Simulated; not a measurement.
Ideal-gas functions of CH₃FSeZn, SMILES `[F][Zn][CH2][SeH]` at 400 K and 1 bar, from a frequency run at PBE0-D4/def2-TZVP.

Molar mass 178.38 g/mol, point group Cs (symmetry number 1), electronic degeneracy 1, moments of inertia 35.356, 544.874, 577.037 u Å². Harmonic wavenumbers (cm⁻¹, unscaled): 78, 129, 165, 183, 502, 639, 681, 697, 815, 1030, 1079, 1414, 2410, 3087, 3154.

Use S(trans) = R[1.5 ln M + 2.5 ln T − 1.1517]; rotational temperatures θ = 24.2544 K / I; S(rot) = R[ln(√π/σ · √(T³/θAθBθC)) + 1.5]; for each mode x = 1.438777 ν̃/T, S = R[x/(eˣ − 1) − ln(1 − e⁻ˣ)] and H = RT x/(eˣ − 1); 1 cm⁻¹ = 0.0119627 kJ/mol; R = 8.31446 J/(mol·K).

By hand: the entropy, in J/(mol·K).

Translation 179.6. Rotation: θ = 0.686, 0.0445, 0.042 K, giving 119.6. Vibration, mode by mode: 18.91, 14.77, 12.77, 11.94, 4.45, 3.01, 2.68, 2.56, 1.83, 0.98, 0.85, 0.31, 0.01, 0.00, 0.00, in all 75.1. Electronic 0.0. Sum 374.3 J/(mol·K).

By hand: H − E and G − E in kJ/mol, counted from the electronic energy.

Zero-point energy ½ × 16063 × 0.0119627 = 96.1; thermal vibration 15.1; translation, rotation and pV give 4 RT = 13.3. H − E = 124.5 kJ/mol, and G − E = 124.5 − 400 × 374.3/1000 = -25.2 kJ/mol.

Vibration gives 20 % of the entropy, 33.7 J/(mol·K) of it from the modes under 150 cm⁻¹: soft modes count most, and the harmonic formula is weakest for them. The sum counts one conformer and one mirror image; others add a mixing term.

Wall times of runs on this molecule (7 atoms): PBE0-D4/def2-TZVP relaxation, 33 s; PBE0-D4/def2-TZVP vibrational analysis, 2.5 min. They ran on 4 threads (processor not recorded). The program was a development build.
